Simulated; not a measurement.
Saddle point of C$_{3}$H$_{7}$B, closed shell (CH₅B ([BH2][CH3]) + C₂H₂ (C#C) → C₃H₇B ([BH2][CH][CH][CH3]); bonds formed: B1–C5, C2–C6; bonds broken: B1–C2), PBE0-D4/def2-TZVP structure:

```
11
angstrom
B -0.0398 -0.3538 -0.8408
C 0.3394 -0.7458 0.8640
H 1.0177 -0.5490 -1.3823
H -0.9709 -1.0841 -1.0631
C -0.4744 1.1999 -0.9441
C -0.2443 1.0790 0.2866
H -0.4714 -0.7828 1.5910
H 1.2359 -0.3234 1.3169
H 0.5702 -1.7723 0.5816
H -0.7826 1.8915 -1.7044
H -0.1799 1.4408 1.2944
```

Energies are electronic, without zero-point energy. Barriers and step energies count from the start structure reached by relaxing down the imaginary mode; all methods use the PBE0-D4 structures, on which another method's saddle can fall below an end. Basis: def2-TZVPP, with def2-QZVPP for the basis limit; cores frozen in the correlated methods. B3LYP uses VWN-RPA correlation. Extrapolation: Hartree–Fock as exp(−7.88 √X), correlation as X^−2.97.

```
      method  barrier (kcal/mol)  step energy (kcal/mol)
       SPW92                2.23                  -44.23
      PBE-D4                7.69                  -42.72
     BLYP-D4                   ?                  -41.60
   r2SCAN-D4               10.47                  -43.20
      B97M-V                   ?                  -45.57
     PBE0-D4                9.41                  -45.13
    B3LYP-D4               15.17                  -43.85
  r2SCAN0-D4               11.30                  -44.97
    BHLYP-D4               17.85                  -46.71
CAM-B3LYP-D4               15.30                  -44.35
     wB97X-V               13.47                  -44.04
     wB97M-V                   ?                  -41.28
      B2PLYP               16.25                  -42.21
    PBE-QIDH               12.36                  -44.06
  RPA on PBE               15.54                  -41.79
          HF               26.71                  -48.64
         MP2               16.17                  -38.95
        CCSD               18.17                  -42.06
     CCSD(T)               16.42                  -40.85
```

Task: Fill in the withheld barriers. (An estimate is asked for; the value comes from the calculation.)

Result: By the calculation: wB97M-V 14.00; B97M-V 11.58; BLYP-D4 14.43 kcal/mol. Each is the energy of the saddle less that of the start structure, by the same method.

For comparison, the barrier by CCSD(T) at an estimated basis limit (MP2 extrapolated from triple and quadruple zeta, plus CCSD(T) − MP2 in triple zeta) is 16.36 kcal/mol.

No T1 diagnostic of these runs exceeds 0.015.

Labels in which every atom is bracketed show which atoms are joined, not bond orders.

For scale, one of the runs: CCSD(T)/def2-TZVPP, 222 basis functions, launched by `dft run in.yaml --threads 4 --pin off --events-out ev --progress --plain --max-ram 9574MiB`. The run took 59 s on 4 CPU threads of an AMD EPYC 7R43 (shared host), with 3.7 GiB of host memory at its peak.
